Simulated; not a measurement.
Problem. These are the eigenvalues of the occupied orbitals of an atom or ion with whole-number occupations (hartree). All-electron calculation, scalar-relativistic Kohn-Sham, r2SCAN, spin-polarised, spherical densities, finite nucleus; meta-GGA in the generalised Kohn-Sham scheme; Fermi nuclear charge, rms radius of each element as measured or else 0.836 A^(1/3) + 0.57 fm. Program: a radial shooting solver on a logarithmic mesh with Libxc functionals.

orbital  eigenvalue
1s up     -3727.940
1s down   -3727.938
2s up     -683.6646
2s down   -683.6643
2p up     -578.1030
2p down   -578.1021
3s up     -169.5267
3s down   -169.5261
3p up     -139.6577
3p down   -139.6569
3d up     -111.3865
3d down   -111.3856
4s up     -41.70101
4s down   -41.69951
4p up     -31.88585
4p down   -31.88436
4d up     -21.18187
4d down   -21.18017
4f up      -9.58350
4f down    -9.58157
5s up      -8.80002
5s down    -8.79563
5p up      -5.90490
5p down    -5.90178
5d up      -2.67721
5d down    -2.67169
6s up      -1.57550
6s down    -1.54227
6p up      -0.93861
6p down    -0.90257
7f up      -0.05833

Which element is it, and in what charge state? The configuration may be excited. Open shells, if any, are filled with parallel spins first.

Solution. Z = 87, francium, charge +1: Fr+ in [Hg] 6p5 7f1. The list shows which subshells hold electrons but not how many an open one holds; the 1s level, -3727.9 hartree, gives Z - s = 86.3 by -(Z - s)^2/2, which with screening and relativity narrows Z to a few neighbours, and the depths of the outer levels then fix element, charge and occupations together.

Timing: the calculation behind this took 1.7 s of wall time on one thread (processor not recorded).
